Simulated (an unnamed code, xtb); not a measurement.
One start, two levels: C5H6, drawn as C#CC1CC1.

```xyz
11

C      0.0648     2.1082    -1.3131
C     -0.8279    -0.7800     0.5978
C      0.6525    -0.6314     0.9092
C      0.1521    -0.4421    -0.5130
C      0.1039     0.9586    -0.9517
H      0.0303     3.1172    -1.6301
H     -1.1824    -1.8325     0.5953
H     -1.4528     0.0582     0.9765
H      0.9024     0.2945     1.4718
H      1.1718    -1.5962     1.0902
H      0.3853    -1.2546    -1.2328
```
Charge 0, spin multiplicity 1.

With GFN2-xTB in xtb the first stationary point (minimum) lies 26.67 kJ/mol below the start; the intended bonds are there; point group Cs.

### Question
What does PBE0-D3(BJ)/def2-TZVP, restricted in the unnamed code give from the same start?

### Answer
The same connectivity: the first stationary point (minimum) lies 23.53 kJ/mol below the start; the intended bonds are there; point group Cs.
Distances (Å): C1–C5 1.202, C1–H6 1.064, C2–C3 1.490, C2–C4 1.509, C2–H7 1.082, C2–H8 1.082, C3–C4 1.509, C3–H9 1.082, C3–H10 1.082, C4–C5 1.431, C4–H11 1.085; angles (°): C5–C1–H6 179.9, C3–C2–C4 60.4, C3–C2–H7 118.6, C3–C2–H8 118.0, C4–C2–H7 117.0, C4–C2–H8 116.7, H7–C2–H8 115.1, C2–C3–C4 60.4, C2–C3–H9 118.0, C2–C3–H10 118.6, C4–C3–H9 116.7, C4–C3–H10 117.0, H9–C3–H10 115.1, C2–C4–C3 59.2 (the first ones only). PBE0-D3(BJ): Another start of this set ends 40.15 kJ/mol lower at this level (C=C=CC=C; Cs). Bonds are judged by distance (1.2 times the sum of covalent radii, 1.32 for bridging hydrogen, 1.5 where pieces are held stiffly; atoms across a flat four-ring of two O, N, S or halogen bridges, and doubly bridged s-block atoms, are not joined).
